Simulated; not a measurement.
Computed with an electronic-structure code on PBE0-D4/def2-TZVP structures; ΔE is electronic, products minus reactants. CCSD(T)/CBS is the MP2 limit (def2-TZVPP, def2-QZVPP) plus CCSD(T) − MP2 in def2-TZVPP, frozen cores. Functionals use def2-TZVPP. For Br outer-core shells are correlated without core-valence functions, which leaves a few kJ/mol of doubt a bond. Scalar relativity is left out up to krypton. One conformer a species, not always the lowest.

Reaction (ligand exchange at the Si–O bond): `C=N[SiH2]O[SiH3]` + HBr → `C=N[SiH2]Br` + `O[SiH3]`

```json
{"level": "r2SCAN0", "ΔE (kcal/mol)": "5.7"}
{"level": "CCSD/def2-SVP", "ΔE (kcal/mol)": "8.5"}
```

Question: What does CCSD(T)/CBS give? (Best estimate.)

Answer: The calculation gave: +6.1 kcal/mol. The listed levels differ from it by -0.4, 2.4 kcal/mol.

Largest T1 diagnostic among the species: 0.013.

From BLYP to BHLYP (50 % exact exchange), in def2-TZVPP and without D4, ΔE moves by +1.5 kcal/mol. In def2-TZVPP, CCSD(T) changes the Hartree–Fock value by −1.2 kcal/mol (the triples alone add −0.4 kcal/mol) and MP2 changes it by −2.5 kcal/mol.

CCSD(T)/CBS has its own doubt, a few kJ/mol and more with outer-core shells, so smaller differences from it don't rank the levels.

Wall-clock times of runs on species here (2 to 12 atoms): PBE0-D4/def2-TZVPP single point (4 runs), 0.5 to 3.7 s each; PBE0-D4/def2-TZVP vibrational analysis (4 runs), 3.5 s to 1.8 min each. They ran on 2 to 4 threads of various AMD EPYC and Arm Neoverse processors (where recorded). Some hosts were shared with other jobs. The program was a development build.
